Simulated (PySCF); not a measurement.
The numbers below are computed, except where a source is named.
Si2GeH7O

The system: Si2GeH7O, a small molecule (built as: Si site whose three back bonds go to OSiH3, GeH3, H); neutral, doublet. The structure, one conformer, was relaxed in the gas phase by PBE0-D3(BJ)/def2-SVP. No frequency run checks that it is a minimum.

SMILES: [SiH3]O[SiH][GeH3]

```xyz
11

Si   -0.844   -0.488    1.162
O     0.809   -0.595    0.966
Si    2.136    0.227    0.398
Ge   -1.906    0.186   -0.872
H    -1.314   -1.832    1.633
H     2.382    1.448    1.222
H     3.315   -0.678    0.476
H     1.910    0.640   -1.021
H    -1.590   -0.757   -2.052
H    -1.436    1.603   -1.250
H    -3.430    0.217   -0.652
```
Atoms count from 1 in this order.

EPR values by unrestricted B3LYP, IGLO-III on O Si, def2-TZVP-core on Ge, pcH-1 on H (-core: s and p functions uncontracted, three tight s functions added).

(1) Predict g and the largest hyperfine couplings. Where does the spin sit?

(2) How do the isotropic couplings move with BHandHLYP?

Answers

(1) g = 2.0004, 2.0023, 2.0057. The spin sits on Si1 (84 %, bonded to 1 Ge + 1 O + 1 H) by Mulliken populations.
| atom | isotope | isotropic (MHz) | dipolar, principal values (MHz) |
| --- | --- | --- | --- |
| Si1 | 29Si | -543.2 | -144.7, 71.8, 72.9 |
| H5 | 1H | 72.9 | -8.3, 0.9, 7.4 |
| H9 | 1H | 78.1 | -1.9, -0.3, 2.3 |
| O2 | 17O | -17.9 | -27.4, 13.3, 14.1 |
| Ge4 | 73Ge | -36.5 | -7.6, 3.1, 4.4 |
| H10 | 1H | -7.6 | -2.4, -1.1, 3.5 |

(2) Si1 -543.2 to -576.0 MHz, H5 72.9 to 73.3 MHz, H9 78.1 to 75.9 MHz, O2 -17.9 to -23.4 MHz.

Hyperfine couplings lack scalar relativity, which matters from Cu on.

The 2 runs behind this took 4.9 min in all, one thread each of Arm Neoverse V1 on a shared host, launched as `OMP_NUM_THREADS=1 python cluster_run.py task.json out`.
